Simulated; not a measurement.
Consider the ligand exchange at the Si–C bond: `C=C(F)[SiH](O)O` + `N[SiH](Cl)Cl` → `O[SiH](O)N[SiH](Cl)Cl` + `C=CF`.

Computed with an electronic-structure code on PBE0-D4/def2-TZVP structures; ΔE is electronic, products minus reactants. CCSD(T)/CBS adds triple-zeta CCSD(T) − MP2 to the extrapolated MP2 energy (def2 sets, frozen cores). Functionals use def2-TZVPP. B3LYP here is the variant with VWN-RPA as its local correlation; programs differ in this. One conformer a species, not always the lowest.

CCSD(T)/CBS gives -82.4 kJ/mol.

(1) Another level gave -78.6 kJ/mol. Which?
A. B3LYP/def2-TZVPP
B. PBE0-D4/def2-TZVPP
C. CCSD(T)/def2-TZVPP
D. PBE/def2-TZVPP

Largest T1 diagnostic among the species: 0.012.

Answers

(1) B. PBE0-D4 -78.6, CCSD(T)/def2-TZVPP -83.2, B3LYP -74.0, PBE -68.3 kJ/mol.

From PBE to PBE0 (25 % exact exchange), in def2-TZVPP and without D4, ΔE moves by −6.4 kJ/mol. The D4 term adds −6.5 kJ/mol with B3LYP and −3.9 kJ/mol with PBE0; it sums over pairs of atoms, weighted by their polarisabilities, and B3LYP, whose exchange is more repulsive, gets the larger term.

CCSD(T)/CBS has its own doubt, a few kJ/mol and more with outer-core shells, so smaller differences from it don't rank the levels.

Wall-clock times of runs on species here: PBE0-D4/def2-TZVP vibrational analysis (3 runs), 30 s to 2.4 min each. They ran on 2 to 4 threads of AMD EPYC 7R13 (where recorded). Some shared hosts; development build.
